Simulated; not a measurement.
Reactions of H7NOSi2Sn (`[OH][Sn][N]([SiH3])[SiH3]`).

Isolated molecules relaxed with PBE0-D4/def2-TZVP; ΔE leaves out vibrations. CBS: MP2 limit from def2 TZ/QZ plus the TZ coupled-cluster correction, frozen cores. This one scheme is used for every species, atoms too. For atomizations the MP2-based limit and the directly extrapolated one differ by several kJ/mol either way, and by 10 to 25 for some Ge, Se and Sn compounds, so smaller differences from it don't rank the levels. DFT in def2-TZVPP. No spin–orbit coupling; open shells (•) take unrestricted orbitals. Spin–orbit coupling would lower the free atoms: a little for O, Si; strongly for Sn. Elements past krypton have def2 core potentials. For Br, Sn outer-core shells are correlated without core-valence functions, so the limit isn't a true one: a few kJ/mol of doubt a bond, and 10 to 20 or more in all where bonds break to atoms. Scalar relativity is left out up to krypton. One conformer a species, not always the lowest.

| reaction | B2PLYP (kJ/mol) | HF/CBS(def2) (kJ/mol) | CCSD(T)/CBS(def2) (kJ/mol) |
| --- | --- | --- | --- |
| `[OH][Sn][N]([SiH3])[SiH3]` + H₂O → `[OH][Sn][OH]` + `[SiH3]N[SiH3]` | -23 | -36 | -7 |
| `[OH][Sn][N]([SiH3])[SiH3]` + CH₃OH → `C[O][Sn][OH]` + `[SiH3]N[SiH3]` | -18 | -27 | -7 |
| `[OH][Sn][N]([SiH3])[SiH3]` + CH₃SH → `C[S][Sn][OH]` + `[SiH3]N[SiH3]` | -38 | -45 | -30 |
| `[OH][Sn][N]([SiH3])[SiH3]` + H–F → `[F][Sn][N]([SiH3])[SiH3]` + H₂O | -47 | -60 | -44 |
| `[OH][Sn][N]([SiH3])[SiH3]` + H–F → `[OH][Sn][F]` + `[SiH3]N[SiH3]` | -57 | -79 | -39 |
| `[OH][Sn][N]([SiH3])[SiH3]` + HCl → `[OH][Sn][Cl]` + `[SiH3]N[SiH3]` | -80 | -106 | -68 |
| `[OH][Sn][N]([SiH3])[SiH3]` + HCl → `[SiH3][N]([SiH3])[Sn][Cl]` + H₂O | -70 | -82 | -75 |
| `[OH][Sn][N]([SiH3])[SiH3]` + NH₃ → `[NH2][Sn][N]([SiH3])[SiH3]` + H₂O | 33 | 31 | 27 |
| `[OH][Sn][N]([SiH3])[SiH3]` → 7 H• + N• + O• + 2 Si• + Sn• | 3764 | 2680 | 3848 |
| `[OH][Sn][N]([SiH3])[SiH3]` + HBr → `[OH][Sn][Br]` + `[SiH3]N[SiH3]` | -93 | -119 | -82 |

Largest T1 diagnostic: 0.018, for `[OH][Sn][F]`.

Wall times of runs on species here (2 to 13 atoms): PBE0-D4/def2-TZVPP single point (18 runs), 0.15 to 8.5 s each on 2 to 4 threads; PBE0-D4/def2-TZVP relaxation (18 runs), 0.65 s to 2 min each on 2 to 4 threads; CCSD(T)/def2-TZVPP single point (18 runs), 0.25 s to 11 min each on 2 to 4 threads, plus one NVIDIA H100 GPU for 2 of the runs; PBE0-D4/def2-TZVP vibrational analysis (18 runs), 0.8 s to 5.9 min each on 2 to 4 threads. They ran on various AMD EPYC, Arm Neoverse and Intel Xeon processors (where recorded). Some hosts and some GPUs were shared, so the times are rough. The program was a development build.
